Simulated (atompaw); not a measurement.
# Ni (Z = 28): PAW (atompaw) pseudisation with PBE, scalar-relativistic reference atom.

Input for atompaw 4.2.0.5:

```
Ni 28
GGA-PBE scalarrelativistic loggrid 1500 logderivrange -3 5 201
4 4 3 0 0 0
4 0 1.75
4 1 0
3 2 8
0 0 0
c
c
c
v
c
c
v
v
2
3.00 2.60 2.15 2.45
y
4
n
y
3.1
n
y
0.05
n
custom rrkj gramschmidtortho sinc
bessel
2.80
3.00
3.00
3.00
1.15
1.15
PWSCFOUT
UPFDX 0.0125d0 UPFXMIN -7.d0 UPFZMESH 28.d0
END
```

Command:

```bash
atompaw < Ni.input > Ni.log
```

Resulting log (summary file):

```
Completed calculations for Ni (AE)

 Exchange-correlation type: GGA, Perdew-Burke-Ernzerhof

 Radial integration grid is logarithmic
 r0 =   2.9784097E-04 h =   8.3395472E-03   n =      1500 rmax =   8.0000000E+01

 Scalar relativistic calculation

 AEatom converged in  31 iterations
   nz     =  28.00
   delta  =       1.711586168667E-17

 All Electron Orbital energies:
  n  l      occupancy      energy
  1  0      2.0000000E+00 -6.0374232E+02
  2  0      2.0000000E+00 -7.2316667E+01
  3  0      2.0000000E+00 -8.3184337E+00
  4  0      1.7500000E+00 -5.4563673E-01
  2  1      6.0000000E+00 -6.2236639E+01
  3  1      6.0000000E+00 -5.4029074E+00
  4  1      0.0000000E+00 -1.9630612E-01
  3  2      8.0000000E+00 -8.0734246E-01

 Total energy
   Total                    :    -3040.95447015610398

 ---
 Completed calculations for Ni (SC)

 Exchange-correlation type: GGA, Perdew-Burke-Ernzerhof

 Radial integration grid is logarithmic
 r0 =   2.9784097E-04 h =   8.3395472E-03   n =      1500 rmax =   8.0000000E+01

 Scalar relativistic calculation

 SCatom converged in   1 iterations
   nz     =  28.00
   delta  =       3.555300356000E-18

 Valence Electron Orbital energies:
  n  l      occupancy      energy
   4  0      1.7500000E+00 -5.4563673E-01
   4  1      0.0000000E+00 -1.9630612E-01
   3  2      8.0000000E+00 -8.0734246E-01

 Total energy
   Total                    :    -3040.95447015620766
   Valence                  :     -185.06797919797486

 PAW parameters:
       lmax =            2
         rc =    3.0176839140733493
        irc =         1107
   rc_shape =    2.6187635682782640
    rc_vloc =    2.1616431554595654
    rc_core =    2.4497306057229720
   Vloc: truncated form - Vps(r)=A.sin(qr)/r for r<rc
   Projector type: RRKJ pseudization + Gram-Schmidt ortho.
   Sinc^2 compensation charge shape zeroed at   2.6188E+00

 Number of basis functions     6
 No.   n  nodes  l      Energy         Cp coeff         Occ
  1    4    3    0   -0.5456367E+00  0.1000000E+01  0.1750000E+01
  2  999    4    0    0.4000000E+01  0.2234025E+00  0.0000000E+00
  3    4    2    1   -0.1963061E+00  0.1000000E+01  0.0000000E+00
  4  999    3    1    0.3100000E+01  0.5126757E+00  0.0000000E+00
  5    3    0    2   -0.8073425E+00  0.1000000E+01  0.8000000E+01
  6  999    1    2    0.5000000E-01  0.2041282E-01  0.0000000E+00

 Eigenvalues of overlap operator (in the basis of projectors):
    1        1.17451460E-02
    2        4.15765152E-01
    3        5.36934931E-01
    4        9.03129378E-01
    5        3.05563969E+00
    6        8.85475695E+00

 Orbital leakage outside PAW augmentation regions
   orb  is_core?  %out_of_sphere
   1 0    T           0.00
   2 0    T           0.00
   3 0    T           0.00
   4 0    F          33.60
   2 1    T           0.00
   3 1    T           0.00
   4 1    F          66.41
   3 2    F           1.11

 Summary of PAW energies
   Total valence energy     :   -185.06798045628011
   Smooth energy            :     50.25298061655445
   One center               :   -235.32096107283456
   Smooth kinetic           :     57.54777949356291
   Vloc energy              :      0.31797621601027
   Smooth exch-corr         :     -8.30391754539311
   One-center xc            :   -118.05650309061164
```

The run took about 2.5 s on one core of a shared server CPU.
